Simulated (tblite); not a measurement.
Parent: `[CH3:1][CH2:2][SiH2:3][S:4][SiH3:5]` with C1–C2–Si3–S4 180°, C2–Si3–S4–Si5 180°, C2H10SSi2.

Computed geometry: GFN2-xTB, gas phase. One conformer each, not checked by frequencies here.

```json
{"coordinate of the parent": "C1–C2", "value": "1.523 Å"}
{"coordinate of the parent": "C2–Si3", "value": "1.892 Å"}
{"coordinate of the parent": "Si3–S4", "value": "2.153 Å"}
{"coordinate of the parent": "S4–Si5", "value": "2.140 Å"}
{"coordinate of the parent": "C1–C2–Si3", "value": "112.3°"}
{"coordinate of the parent": "C2–Si3–S4", "value": "106.2°"}
{"coordinate of the parent": "Si3–S4–Si5", "value": "103.3°"}
```

Task: How does the shared frame change in `[CH3:1][CH2:2][Si@@H:3]([S:4][SiH3:5])[C:6]([CH3:7])=[O:8]` with C1–C2–Si3–S4 159°, C2–Si3–S4–Si5 144°, C2–Si3–C6–C7 43°, C4H12OSSi2? Atoms pair as C1 = C1, C2 = C2, Si3 = Si3, S4 = S4, Si5 = Si5 (parent first).

Result: 
```
    parent    relative  value in the relative  change
     C1–C2       C1–C2                1.524 Å  +0.001
    C2–Si3      C2–Si3                1.900 Å  +0.008
    Si3–S4      Si3–S4                2.114 Å  -0.039
    S4–Si5      S4–Si5                2.190 Å  +0.050
 C1–C2–Si3   C1–C2–Si3                 113.5°    +1.2
 C2–Si3–S4   C2–Si3–S4                 110.6°    +4.4
Si3–S4–Si5  Si3–S4–Si5                 105.6°    +2.3
```

Of the parent's bonds, S4–Si5 changes most (+0.050 Å). Bonds of the relative outside the shared frame: Si3–C6 1.926, C6–C7 1.498, C6=O8 1.214 Å. Point group Cs → C1.

Run times: of two timed runs behind this (GFN2-xTB geometry optimisation; inputs of 15 to 20 atoms), the shorter took 1.2 s of wall time and the longer 2.2 s, on one thread of Arm Neoverse V1 or Intel Xeon at 2.5 GHz. The hosts were shared with other jobs, which can slow a run.
